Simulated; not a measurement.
The numbers below are computed, except where a source is named.
The promethium ion Pm2+, 59 electrons, occupied as [Kr] 4d10 4f5 5s1 5p6 5f1 (not the ground configuration). Level of theory: Dirac Kohn-Sham, XLYP, spin-unpolarised, spherical densities, finite nucleus; open shells fill j = l - 1/2 first; Fermi nuclear charge, rms radius 4.962 fm (a radial shooting solver on a logarithmic mesh with Libxc functionals).

Normalised radial functions P(r) = r R(r) (large component), r in bohr:

r,4d5/2,5p1/2,5f5/2
0.002502,0.0001,0.0076,0.0000
0.003445,0.0002,0.0117,0.0000
0.004745,0.0004,0.0182,0.0000
0.006482,0.0010,0.0282,0.0000
0.008927,0.0025,0.0442,0.0000
0.01229,0.0061,0.0683,0.0000
0.01693,0.0144,0.1026,0.0000
0.02313,0.0323,0.1453,0.0001
0.03185,0.0706,0.1915,0.0002
0.04386,0.1451,0.2200,0.0007
0.0604,0.2746,0.1957,0.0021
0.08252,0.4590,0.0856,0.0053
0.1136,0.6645,-0.1118,0.0131
0.1565,0.7565,-0.2935,0.0289
0.2155,0.5407,-0.2724,0.0563
0.2944,-0.0557,0.0330,0.0935
0.4055,-0.8418,0.4119,0.1321
0.5584,-1.3134,0.4099,0.1522
0.769,-1.1764,-0.1122,0.1363
1.051,-0.6908,-0.7127,0.0833
1.447,-0.2559,-0.9251,-0.0061
1.992,-0.0553,-0.6697,-0.1283
2.744,-0.0060,-0.2912,-0.2757
3.748,-0.0003,-0.0743,-0.4072
5.162,0.0000,-0.0088,-0.4571
7.108,0.0000,-0.0004,-0.3512
9.789,0.0000,0.0000,-0.1614
13.37,0.0000,0.0000,-0.0378
18.42,0.0000,0.0000,-0.0032

4d5/2: eigenvalue -142.27 eV, 1 radial node at r = 0.288 bohr, <r> = 0.693 bohr, 90 % of the charge inside 1.04 bohr. 5p1/2: eigenvalue -45.314 eV, 3 radial nodes at r = 0.0959, 0.287, 0.728 bohr, <r> = 1.58 bohr, 90 % of the charge inside 2.30 bohr. 5f5/2: eigenvalue -6.127 eV, 1 radial node at r = 1.42 bohr, <r> = 5.60 bohr, 90 % of the charge inside 8.29 bohr.

Timing: the calculation behind this took 0.15 s of wall time on one thread of AMD EPYC 7R43. The host was shared with other jobs.
